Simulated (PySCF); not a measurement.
PySCF input for Ga(Br)(Me)(OH) (CH4BrGaO), SMILES [CH3][Ga]([OH])[Br], HF/def2-TZVP. Coordinates come from a B3LYP-D3(BJ)/def2-SVP optimisation. The structure was generated by enumeration; whether it is a known compound was not checked. The values are those of a single conformer.

```python
import numpy as np
from pyscf import gto, scf, dft, lo
from pyscf.data import radii
from pyscf.prop.polarizability import rks as pol

mol = gto.M(
    atom='''
    Ga    0.05913055   -0.76884439   -0.00000000
    Br   -0.10784789    1.54739662    0.00000000
    C    -1.48832561   -1.96320588    0.00000000
    H    -2.10420544   -1.77308883    0.89156806
    H    -1.15169910   -3.00945383   -0.00000000
    H    -2.10420544   -1.77308883   -0.89156807
    O     1.72671504   -1.40724351    0.00000000
    H     2.41797259   -0.73189070   -0.00000000
    ''',
    basis='def2-TZVP',
    charge=0,
    spin=0,
    symmetry=True,
    max_memory=1600,
    verbose=4,
)
mf = scf.RHF(mol).density_fit(auxbasis='def2-universal-jkfit')
mf.conv_tol = 1e-10
mf.max_cycle = 100
mf.kernel()
mf.analyze()

# [left out here: the lines that compute and print the populations, bond orders and multipoles]
```

Log of the run:

```
PySCF version 2.14.0

[INPUT] verbose = 4
[INPUT] num. atoms = 8
[INPUT] num. electrons = 84
[INPUT] charge = 0
[INPUT] spin (= nelec alpha-beta = 2S) = 0
[INPUT] symmetry True subgroup None
[INPUT] Mole.unit = angstrom
[INPUT] Symbol           X                Y                Z      unit          X                Y                Z       unit  Magmom
[INPUT]  1 Ga     0.059130550000  -0.768844390000   0.000000000000 AA    0.111740545095  -1.452905329508   0.000000000000 Bohr   0.0
[INPUT]  2 Br    -0.107847890000   1.547396620000   0.000000000000 AA   -0.203802975212   2.924155817878   0.000000000000 Bohr   0.0
[INPUT]  3 C     -1.488325610000  -1.963205880000   0.000000000000 AA   -2.812527787076  -3.709921439336   0.000000000000 Bohr   0.0
[INPUT]  4 H     -2.104205440000  -1.773088830000   0.891568060000 AA   -3.976371991420  -3.350652283225   1.684819454810 Bohr   0.0
[INPUT]  5 H     -1.151699100000  -3.009453830000   0.000000000000 AA   -2.176395876908  -5.687043523223   0.000000000000 Bohr   0.0
[INPUT]  6 H     -2.104205440000  -1.773088830000  -0.891568070000 AA   -3.976371991420  -3.350652283225  -1.684819473707 Bohr   0.0
[INPUT]  7 O      1.726715040000  -1.407243510000   0.000000000000 AA    3.263018520767  -2.659304824472   0.000000000000 Bohr   0.0
[INPUT]  8 H      2.417972590000  -0.731890700000   0.000000000000 AA    4.569305971805  -1.383072976116   0.000000000000 Bohr   0.0

nuclear repulsion = 514.420525826382
point group symmetry = Cs
symmetry origin: [ 3.82444573e-09  1.34980437e-09 -2.24967397e-10]
symmetry axis x: [ 1.00000000e+00 -1.41799622e-09  4.03900743e-10]
symmetry axis y: [-1.41799622e-09 -1.00000000e+00 -1.14107167e-10]
symmetry axis z: [-4.03900743e-10 -1.14107102e-10  1.00000000e+00]
num. orbitals of irrep A' = 122
num. orbitals of irrep A" = 60
number of shells = 70
number of NR pGTOs = 327
number of NR cGTOs = 182
basis = def2-TZVP
ecp = {}


[settings echo left out]
init E= -4609.34955748697
[...]
MO #120 (A" #39), energy= 2.1815850082217 occ= 0
MO #121 (A' #82), energy= 2.18238219502726 occ= 0
MO #122 (A" #40), energy= 2.27117400746062 occ= 0
MO #123 (A' #83), energy= 2.29987616932736 occ= 0
MO #124 (A' #84), energy= 2.32350009292623 occ= 0
MO #125 (A' #85), energy= 2.37971315294685 occ= 0
MO #126 (A" #41), energy= 2.42956347011929 occ= 0
MO #127 (A' #86), energy= 2.45153859167653 occ= 0
MO #128 (A" #42), energy= 2.52308966928247 occ= 0
MO #129 (A' #87), energy= 2.58290303648759 occ= 0
MO #130 (A' #88), energy= 2.61487599741158 occ= 0
MO #131 (A" #43), energy= 2.61590557522057 occ= 0
MO #132 (A' #89), energy= 2.66134214054215 occ= 0
MO #133 (A" #44), energy= 2.66979800167419 occ= 0
MO #134 (A' #90), energy= 2.72377034430222 occ= 0
MO #135 (A" #45), energy= 2.7280575472987 occ= 0
MO #136 (A' #91), energy= 2.78734147911075 occ= 0
MO #137 (A' #92), energy= 2.80301618021787 occ= 0
MO #138 (A" #46), energy= 2.84826386833014 occ= 0
MO #139 (A' #93), energy= 2.86145627471397 occ= 0
MO #140 (A' #94), energy= 2.94065917334597 occ= 0
MO #141 (A' #95), energy= 3.09775216821771 occ= 0
MO #142 (A' #96), energy= 3.12713568390746 occ= 0
MO #143 (A" #47), energy= 3.14670630858821 occ= 0
MO #144 (A' #97), energy= 3.30823663155976 occ= 0
MO #145 (A" #48), energy= 3.4315676037003 occ= 0
MO #146 (A' #98), energy= 3.50636627073715 occ= 0
MO #147 (A" #49), energy= 3.59375708302388 occ= 0
MO #148 (A' #99), energy= 3.63542596081793 occ= 0
MO #149 (A' #100), energy= 3.65314149452174 occ= 0
MO #150 (A" #50), energy= 3.65797914845067 occ= 0
MO #151 (A' #101), energy= 3.73068837272444 occ= 0
MO #152 (A" #51), energy= 3.75413182402628 occ= 0
MO #153 (A' #102), energy= 3.88701127393148 occ= 0
MO #154 (A" #52), energy= 3.91261145886767 occ= 0
MO #155 (A' #103), energy= 3.9563116041997 occ= 0
MO #156 (A' #104), energy= 4.21472125423941 occ= 0
MO #157 (A' #105), energy= 4.34487331120638 occ= 0
MO #158 (A" #53), energy= 4.46924342165257 occ= 0
MO #159 (A' #106), energy= 4.48035588952088 occ= 0
MO #160 (A" #54), energy= 4.53172558087396 occ= 0
MO #161 (A' #107), energy= 4.57210708609892 occ= 0
MO #162 (A" #55), energy= 4.58771237613826 occ= 0
MO #163 (A' #108), energy= 4.61931878914905 occ= 0
MO #164 (A' #109), energy= 4.73030101667266 occ= 0
MO #165 (A' #110), energy= 4.75370049342708 occ= 0
MO #166 (A' #111), energy= 4.92000784875042 occ= 0
MO #167 (A" #56), energy= 5.60257762959899 occ= 0
MO #168 (A' #112), energy= 5.62039382963125 occ= 0
MO #169 (A" #57), energy= 5.66774009473823 occ= 0
MO #170 (A' #113), energy= 5.7116218275674 occ= 0
MO #171 (A" #58), energy= 5.87263681445807 occ= 0
MO #172 (A' #114), energy= 5.9556875109601 occ= 0
MO #173 (A' #115), energy= 6.1344438284367 occ= 0
MO #174 (A' #116), energy= 6.72160172774885 occ= 0
MO #175 (A" #59), energy= 6.89599890022589 occ= 0
MO #176 (A" #60), energy= 7.04766947582566 occ= 0
MO #177 (A' #117), energy= 7.08561002405543 occ= 0
MO #178 (A' #118), energy= 7.36058938191412 occ= 0
MO #179 (A' #119), energy= 7.5247932279844 occ= 0
MO #180 (A' #120), energy= 8.08018982191729 occ= 0
MO #181 (A' #121), energy= 23.2549296435012 occ= 0
MO #182 (A' #122), energy= 45.0899233713478 occ= 0
 ** Mulliken pop on meta-lowdin orthogonal AOs  **
 ** Mulliken pop  **
pop of  0 Ga 1s           1.99997
pop of  0 Ga 2s           1.99973
pop of  0 Ga 3s           1.99585
pop of  0 Ga 4s           0.81234
pop of  0 Ga 5s           0.00493
pop of  0 Ga 6s           0.00105
pop of  0 Ga 2px          1.99998
pop of  0 Ga 2py          1.99998
pop of  0 Ga 2pz          1.99998
pop of  0 Ga 3px          1.99987
pop of  0 Ga 3py          1.99984
pop of  0 Ga 3pz          1.99978
pop of  0 Ga 4px          0.47518
pop of  0 Ga 4py          0.46246
pop of  0 Ga 4pz          0.20696
pop of  0 Ga 5px          0.00879
pop of  0 Ga 5py          0.01224
pop of  0 Ga 5pz          0.00102
pop of  0 Ga 6px          0.00024
pop of  0 Ga 6py          0.00073
pop of  0 Ga 6pz          0.00021
pop of  0 Ga 3dxy         1.99920
pop of  0 Ga 3dyz         1.99984
pop of  0 Ga 3dz^2        1.99879
pop of  0 Ga 3dxz         1.99980
pop of  0 Ga 3dx2-y2      1.99923
pop of  0 Ga 4dxy         0.00421
pop of  0 Ga 4dyz         0.00196
pop of  0 Ga 4dz^2        0.00116
pop of  0 Ga 4dxz         0.00306
pop of  0 Ga 4dx2-y2      0.00398
pop of  0 Ga 5dxy         0.00200
pop of  0 Ga 5dyz         0.00213
pop of  0 Ga 5dz^2        0.00054
pop of  0 Ga 5dxz         0.00252
pop of  0 Ga 5dx2-y2      0.00127
pop of  0 Ga 6dxy         0.00020
pop of  0 Ga 6dyz         0.00010
pop of  0 Ga 6dz^2        0.00016
pop of  0 Ga 6dxz         0.00010
pop of  0 Ga 6dx2-y2      0.00112
pop of  0 Ga 4f-3         0.00134
pop of  0 Ga 4f-2         0.00012
pop of  0 Ga 4f-1         0.00036
pop of  0 Ga 4f+0         0.00096
pop of  0 Ga 4f+1         0.00044
pop of  0 Ga 4f+2         0.00101
pop of  0 Ga 4f+3         0.00117
pop of  1 Br 1s           1.99997
pop of  1 Br 2s           1.99949
pop of  1 Br 3s           1.99893
pop of  1 Br 4s           1.88183
pop of  1 Br 5s           0.00145
pop of  1 Br 6s           0.00192
pop of  1 Br 2px          1.99999
pop of  1 Br 2py          1.99999
pop of  1 Br 2pz          1.99999
pop of  1 Br 3px          1.99992
pop of  1 Br 3py          1.99988
pop of  1 Br 3pz          1.99992
pop of  1 Br 4px          1.94108
pop of  1 Br 4py          1.59701
pop of  1 Br 4pz          1.91148
pop of  1 Br 5px          0.00223
pop of  1 Br 5py          0.00080
pop of  1 Br 5pz          0.00102
pop of  1 Br 6px          0.00039
pop of  1 Br 6py          0.00094
pop of  1 Br 6pz          0.00036
pop of  1 Br 3dxy         1.99997
pop of  1 Br 3dyz         1.99997
pop of  1 Br 3dz^2        1.99997
pop of  1 Br 3dxz         1.99997
pop of  1 Br 3dx2-y2      1.99997
pop of  1 Br 4dxy         0.00193
pop of  1 Br 4dyz         0.00283
pop of  1 Br 4dz^2        0.00199
pop of  1 Br 4dxz         0.00003
pop of  1 Br 4dx2-y2      0.00708
pop of  1 Br 5dxy         0.00032
pop of  1 Br 5dyz         0.00027
pop of  1 Br 5dz^2        0.00010
pop of  1 Br 5dxz         0.00003
pop of  1 Br 5dx2-y2      0.00038
pop of  1 Br 6dxy         0.00002
pop of  1 Br 6dyz         0.00000
pop of  1 Br 6dz^2        0.00001
pop of  1 Br 6dxz         0.00000
pop of  1 Br 6dx2-y2      0.00001
pop of  1 Br 4f-3         0.00042
pop of  1 Br 4f-2         0.00001
pop of  1 Br 4f-1         0.00020
pop of  1 Br 4f+0         0.00008
pop of  1 Br 4f+1         0.00001
pop of  1 Br 4f+2         0.00016
pop of  1 Br 4f+3         0.00020
pop of  2 C 1s            1.99999
pop of  2 C 2s            1.07080
pop of  2 C 3s            0.00126
pop of  2 C 4s            0.00330
pop of  2 C 5s            0.00020
pop of  2 C 2px           1.19007
pop of  2 C 2py           1.15429
pop of  2 C 2pz           1.11328
pop of  2 C 3px           0.00167
pop of  2 C 3py           0.00156
pop of  2 C 3pz           0.00084
pop of  2 C 4px           0.00068
pop of  2 C 4py           0.00057
pop of  2 C 4pz           0.00031
pop of  2 C 3dxy          0.00152
pop of  2 C 3dyz          0.00079
pop of  2 C 3dz^2         0.00169
pop of  2 C 3dxz          0.00133
pop of  2 C 3dx2-y2       0.00054
pop of  2 C 4dxy          0.00009
pop of  2 C 4dyz          0.00003
pop of  2 C 4dz^2         0.00011
pop of  2 C 4dxz          0.00050
pop of  2 C 4dx2-y2       0.00044
pop of  2 C 4f-3          0.00038
pop of  2 C 4f-2          0.00001
pop of  2 C 4f-1          0.00023
pop of  2 C 4f+0          0.00000
pop of  2 C 4f+1          0.00114
pop of  2 C 4f+2          0.00000
pop of  2 C 4f+3          0.00030
pop of  3 H 1s            0.87216
pop of  3 H 2s            0.00417
pop of  3 H 3s            0.00174
pop of  3 H 2px           0.00051
pop of  3 H 2py           0.00007
pop of  3 H 2pz           0.00071
pop of  4 H 1s            0.87053
pop of  4 H 2s            0.00429
pop of  4 H 3s            0.00182
pop of  4 H 2px           0.00016
pop of  4 H 2py           0.00112
pop of  4 H 2pz           0.00000
pop of  5 H 1s            0.87216
pop of  5 H 2s            0.00417
pop of  5 H 3s            0.00174
pop of  5 H 2px           0.00051
pop of  5 H 2py           0.00007
pop of  5 H 2pz           0.00071
pop of  6 O 1s            1.99999
pop of  6 O 2s            1.65760
pop of  6 O 3s            0.00197
pop of  6 O 4s            0.00101
pop of  6 O 5s            0.00005
pop of  6 O 2px           1.51537
pop of  6 O 2py           1.70752
pop of  6 O 2pz           1.88366
pop of  6 O 3px           0.00352
pop of  6 O 3py           0.00364
pop of  6 O 3pz           0.00563
pop of  6 O 4px           0.00146
pop of  6 O 4py           0.00146
pop of  6 O 4pz           0.00103
pop of  6 O 3dxy          0.00403
pop of  6 O 3dyz          0.00162
pop of  6 O 3dz^2         0.00224
pop of  6 O 3dxz          0.00019
pop of  6 O 3dx2-y2       0.00143
pop of  6 O 4dxy          0.00014
pop of  6 O 4dyz          0.00011
pop of  6 O 4dz^2         0.00022
pop of  6 O 4dxz          0.00004
pop of  6 O 4dx2-y2       0.00016
pop of  6 O 4f-3          0.00022
pop of  6 O 4f-2          0.00001
pop of  6 O 4f-1          0.00014
pop of  6 O 4f+0          0.00010
pop of  6 O 4f+1          0.00014
pop of  6 O 4f+2          0.00002
pop of  6 O 4f+3          0.00016
pop of  7 H 1s            0.64177
pop of  7 H 2s            0.00737
pop of  7 H 3s            0.00493
pop of  7 H 2px           0.00121
pop of  7 H 2py           0.00125
pop of  7 H 2pz           0.00167
 [note: PySCF takes these on meta-Lowdin orbitals]
 ** Mulliken atomic charges  **
charge of    0Ga =      0.99211
charge of    1Br =     -0.35450
charge of    2C =     -0.54792
charge of    3H =      0.12065
charge of    4H =      0.12208
charge of    5H =      0.12065
charge of    6O =     -0.79487
charge of    7H =      0.34180
Dipole moment(X, Y, Z, Debye): -0.80983, -0.97461, -0.00000
Mulliken charges [ 0.9159 -0.3986 -0.5935  0.1426  0.1487  0.1426 -0.6981  0.3404] spin [0. 0. 0. 0. 0. 0. 0. 0.]
lowdin charges [ 0.0806  0.098  -0.479   0.1303  0.1305  0.1303 -0.2634  0.1727] spin [0. 0. 0. 0. 0. 0. 0. 0.]
meta_lowdin charges [ 0.9921 -0.3545 -0.5479  0.1206  0.1221  0.1206 -0.7949  0.3418] spin [0. 0. 0. 0. 0. 0. 0. 0.]
IAO charges [ 1.0888 -0.3371 -0.7156  0.1487  0.15    0.1487 -0.8429  0.3594] spin [0. 0. 0. 0. 0. 0. 0. 0.]
bond order Ga1-Br2: Mayer 0.965, Wiberg (Lowdin) 1.700
bond order Ga1-C3: Mayer 1.023, Wiberg (Lowdin) 1.160
bond order C3-H4: Mayer 0.949, Wiberg (Lowdin) 0.906
bond order C3-H5: Mayer 0.953, Wiberg (Lowdin) 0.907
bond order C3-H6: Mayer 0.949, Wiberg (Lowdin) 0.906
bond order Ga1-O7: Mayer 1.008, Wiberg (Lowdin) 1.472
bond order O7-H8: Mayer 0.875, Wiberg (Lowdin) 1.043
dipole / D [-0.8098 -0.9746 -0.    ] traceless quadrupole (Buckingham) / D A [[ 1.7065  7.1989  0.    ]
 [ 7.1989 -6.6058  0.    ]
 [ 0.      0.      4.8993]]
ESP charges [ 0.9405 -0.3663 -0.5285  0.1063  0.1518  0.1063 -0.7894  0.3795]
Isotropic polarizability 56.8265677131
Polarizability anisotropy 22.1313187978
 [note: both in bohr^3; this anisotropy uses only the diagonal elements and omits the xy element (3.33), so it is below the rotation-invariant value]
```

The run converged.
